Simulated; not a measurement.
Species: neutral rhenium. Configuration: [Xe] 4f14 5d5 6s2. Method: scalar-relativistic Kohn-Sham, MS2 meta-GGA, spin-polarised, spherical densities, finite nucleus; open shells are filled with parallel spins first (spin-orbit coupling, left out, can overturn this in heavy ions); meta-GGA in the generalised Kohn-Sham scheme; Fermi nuclear charge, rms radius 5.3698 fm; computed with a radial shooting solver on a logarithmic mesh with Libxc functionals.

Unscreened Slater integrals over Kohn-Sham orbitals (eV). They are taken over the spin-up orbitals.

integral,value
"F0(5d,5d)",13.108
"F2(5d,5d)",6.6164
"F4(5d,5d)",4.3057
"F0(5d,6s)",9.5957
"G2(5d,6s)",2.7023
"F0(5d,4f)",17.308
"F2(5d,4f)",3.7492
"F4(5d,4f)",1.7207
"G1(5d,4f)",1.3678
"G3(5d,4f)",1.2002
"G5(5d,4f)",0.93744
"F0(5d,5p)",15.562
"F2(5d,5p)",7.3056
"G1(5d,5p)",8.5186
"G3(5d,5p)",5.2280
"F0(6s,6s)",8.2165
"F0(6s,4f)",10.845
"G3(6s,4f)",0.29354
"F0(6s,5p)",10.303
"G1(6s,5p)",0.74100
"F0(4f,4f)",43.025
"F2(4f,4f)",20.891
"F4(4f,4f)",13.200
"F6(4f,4f)",9.5238
"F0(4f,5p)",24.763
"F2(4f,5p)",7.8154
"G2(4f,5p)",3.3549
"G4(4f,5p)",2.7226
"F0(5p,5p)",20.191
"F2(5p,5p)",10.892

Derived for the open shells (J is the average intra-shell exchange parameter used in DFT+U). 5d: Racah B = F2/49 - 5 F4/441 = 0.08621 eV, C = 35 F4/441 = 0.3417 eV, C/B = 3.96, F4/F2 = 0.651, J = (F2 + F4)/14 = 0.7802 eV.

Cost: the run behind this needed 0.31 s on one thread (processor not recorded).
